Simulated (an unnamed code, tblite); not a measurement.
Cost and result up the ladder for Ru(C5H4Me)(CO)2(CHO) (C₉H₈O₃Ru) (21 atoms). The state is a singlet with charge 0. Geometry: PBE-D4/def2-SVP.

```xyz
21

Ru    0.3831   -0.1544   -0.7864
C    -0.8850    0.4993    1.0679
C    -1.1116    1.9074    1.5312
C    -1.7357   -0.2646    0.2127
C    -1.1754   -1.5912    0.0870
C    -0.0020   -1.6586    0.9016
C     0.2048   -0.3657    1.4804
H    -0.1563    2.4441    1.6879
H    -1.6546    1.9057    2.4999
H    -1.7181    2.4819    0.8056
H    -2.6487    0.0998   -0.2739
H    -1.6031   -2.4170   -0.4947
H     0.6604   -2.5240    1.0195
H     1.0237   -0.0884    2.1550
C     1.2046    1.4903   -1.0948
O     1.6811    2.5425   -1.2503
C    -0.0065   -0.3642   -2.5923
O    -0.2970   -0.4955   -3.7145
C     2.2549   -0.9903   -1.0380
O     2.9562   -1.3203   -0.1053
H     2.6251   -1.1368   -2.0983
```

The unnamed code on 4 threads of Arm Neoverse V1 on a shared host; xTB runs through tblite. Times are rough, summed over both states, and most runs start from the orbitals of an earlier one. PBE0-D4/def2-TZVP serves as the yardstick here, not as an exact answer. Differences are given only for rows in sets of like size (and for xTB, whose basis is part of the method), since another set adds its own error. The other state is a triplet at its own geometry.

In the def2 sets Ru takes a core potential; there is no spin–orbit coupling. The xTB rows come from tblite. Correlated methods freeze 12 core orbitals; core or outer-core shells of Ru are correlated, in sets that lack core-valence functions. The rows differ in basis, and correlated rows in double-zeta sets carry the largest basis error.

Run but left out: HF/STO-3G (triplet: ⟨S²⟩ 2.38, where a pure state has 2.00).

Second-order perturbation terms are unreliable where d shells bring near-degenerate states, and here MP2/def2-SVP lies more than 0.4 eV from the median of the functionals without such a term.

Correlated methods converge slowly with the basis, most of all in double-zeta sets.

xTB has no spin-polarisation term.

```tsv
level	functions	triplet − singlet (eV)	difference from PBE0-D4/def2-TZVP (eV)	remarks
MP2/def2-SVP	239	3.19	–	test for broken spin undecided (singlet)
PBE0-D4/def2-TZVP	460	2.38	0.00	–
GFN2-xTB	65	2.25	-0.13	–
PBE-D4/def2-TZVP	460	2.20	-0.18	–
BLYP-D4/def2-TZVP	460	2.09	-0.29	–
GFN1-xTB	73	2.04	-0.34	–
r2SCAN-D4/def2-TZVP (with forces)	460	2.21	-0.16	–
LDA (SPW92)/def2-TZVP	460	2.37	0.00	–
```

Estimate how long each takes.

LDA (SPW92)/def2-TZVP 20 s; MP2/def2-SVP 30 s; PBE-D4/def2-TZVP 37 s; BLYP-D4/def2-TZVP 40 s; r2SCAN-D4/def2-TZVP (with forces) 76 s; PBE0-D4/def2-TZVP 81 s. On shared hardware such times vary by a factor of up to 3.
